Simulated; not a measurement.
Coupled-cluster diagnostics for the cluster BeC₄.

Geometry of the singlet (PBE0-D4/def2-TZVP):

| atom | x (Å) | y (Å) | z (Å) |
| --- | --- | --- | --- |
| Be1 | 2.0387 | 0.9051 | -1.5721 |
| C2 | -0.0194 | -0.0086 | 0.0151 |
| C3 | 0.9208 | 0.4086 | -0.7097 |
| C4 | -1.9430 | -0.8626 | 1.4981 |
| C5 | -0.9971 | -0.4425 | 0.7687 |

Correlated methods freeze 4 core orbitals. Another isomer (singlet) lies 1.23 eV lower at PBE0-D4/def2-TZVP; other spin states weren't run for this one.

Problem. Estimate the CCSD(T) correlation energy, the shares of MP2 and (T), T1 and the reference's ⟨S²⟩ for: charge 0, singlet, own geometry in def2-TZVPP; and the rough time on 4 threads of Arm Neoverse V1 on a shared host.

Solution. 
| state | basis | correlation (eV) | MP2 share (%) | (T) share (%) | T1 | ⟨S²⟩ (pure) | wall time | remarks |
| --- | --- | --- | --- | --- | --- | --- | --- | --- |
| charge 0, singlet, own geometry | def2-TZVPP | -18.755 | 93.5 | 6.8 | 0.020 | 0.00 (0.00) | 11 s | large T1 (0.020), restricted SCF unstable |
Customary marks for T1 are 0.02 (closed shells), 0.045 (open shells) and about 0.05 (3d metals). T1 exceeds 0.02 in 1 of 1 rows and 0.045 in 0; the higher it lies, the less the single-reference result can be trusted.
